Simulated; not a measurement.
Exchange energies: the exact (Fock) value of the Kohn-Sham orbitals and density-functional approximations, as 100 (|E| - |E exact|)/|E exact|, negative where the magnitude is too small. Species: No [Rn] 5f14 7s2; Cd [Kr] 4d10 5s2; Be [He] 2s2; Hg [Hg]. All-electron calculation, non-relativistic Kohn-Sham, r2SCAN, spin-polarised, spherical densities, point nucleus; meta-GGA in the generalised Kohn-Sham scheme. Program: a radial shooting solver on a logarithmic mesh with Libxc functionals. Every spin shell is full or empty, so the densities are truly spherical. Functionals are evaluated on that one density, not self-consistently.

| functional | No | Cd | Be | Hg |
|---|---|---|---|---|
| exact (hartree) | -511.803 | -148.830 | -2.66471 | -345.132 |
| LDA | -3.37 | -4.91 | -13.22 | -3.79 |
| B88 | +0.08 | +0.05 | -0.25 | +0.08 |
| revPBE | -0.23 | -0.26 | +0.22 | -0.24 |
| PW86 | -0.43 | -0.14 | +0.63 | -0.37 |
| OPTX | +2.21 | +1.21 | 0.00 | +1.91 |
| B86b | +0.01 | +0.03 | -0.21 | +0.02 |
| EV93 | -0.53 | -0.24 | +4.78 | -0.50 |
| r2SCAN | -0.21 | -0.07 | -0.22 | -0.16 |
| Tao-Mo | -0.79 | -0.77 | +0.60 | -0.82 |
| MVS | +0.06 | +0.10 | -0.31 | +0.10 |

Cost: 4 timed runs behind this took 0.11 to 0.39 s of wall time each, on one thread (processor not recorded).
